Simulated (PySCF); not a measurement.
# Substituent effects on chemical shifts

Parent skeleton `[CH3:1][NH:2][CH2:3][CH:4]([SiH3:5])[SiH2:6][F:7]`; one hydrogen on atom 6 is replaced by X. Hydrogens on one atom are averaged.

Theory: GIAO PBE0/pcSseg-1 shieldings, GFN2-xTB geometry, in PySCF (one conformer, one averaged value for each set of equivalent atoms, no solvent model, non-relativistic).

Shifts are taken against calculated references (same method and geometry level): TMS for 13C (σref 186.93), 29Si (σref 349.16), 1H (σref 31.72); 15N (σref 267.73) vs NH3; CFCl3 for 19F (σref 170.95).

Task: Give δ (ppm) for X = F, N=CH2, CHF2, NHSiH3, CH2CN, C2H5, NH2, CH3, CH2F.

Result: 
```
     X                             SMILES    C1    N2    C3    C4    Si5    Si6      F7  H(C1)  H(C3)
     F         CNC[C@@H]([SiH3])[SiH](F)F  37.9  73.7  49.8  15.8  -76.1  -25.4  -160.3   2.59   2.63
 N=CH2     C=N[Si@@H](F)[C@@H]([SiH3])CNC  35.5  57.5  48.4  16.5  -88.5   -7.4  -194.6   2.38   2.94
  CHF2    CNC[C@@H]([SiH3])[Si@H](F)C(F)F  38.1  70.6  50.0  13.7  -71.1  -43.9  -155.2   2.46   2.71
NHSiH3  CNC[C@@H]([SiH3])[Si@H](F)N[SiH3]  38.7  61.2  52.2  13.6  -72.6   -3.8  -167.7   2.59   2.71
 CH2CN    CNC[C@@H]([SiH3])[Si@@H](F)CC#N  38.3  70.1  47.3  14.7  -87.0   16.3  -208.5   2.65   2.88
  C2H5      CC[Si@@H](F)[C@@H]([SiH3])CNC  38.4  60.5  53.0  14.8  -70.7   18.8  -206.4   2.57   2.84
   NH2        CNC[C@@H]([SiH3])[Si@H](N)F  38.9  64.3  50.4  16.1  -76.7   -3.0  -186.5   2.62   2.51
   CH3        CNC[C@@H]([SiH3])[Si@H](C)F  35.7  56.7  48.2  14.5  -83.1   23.7  -212.7   2.43   2.81
  CH2F       CNC[C@@H]([SiH3])[Si@H](F)CF  36.9  70.7  50.2  12.5  -69.2  -29.2  -164.7   2.57   3.00
```

Task: Which position responds most, and to which substituents?

Result: Si6: from -43.9 ppm with CHF2 to 23.7 ppm with CH3.

Unscaled 19F shifts against computed CFCl3 carry errors that often reach 10 to 50 ppm. Experimental scales use liquid or dissolved standards, which lie at an offset from isolated NH3 (liquid NH3: subtract about 20 ppm).

Timing: 9 timed runs behind this (PBE0/pcSseg-1 NMR shielding; inputs of 19 to 25 atoms) took 69 s to 2.5 min of wall time each (median 96 s), on one thread of Arm Neoverse N1. The hosts were shared with other jobs.
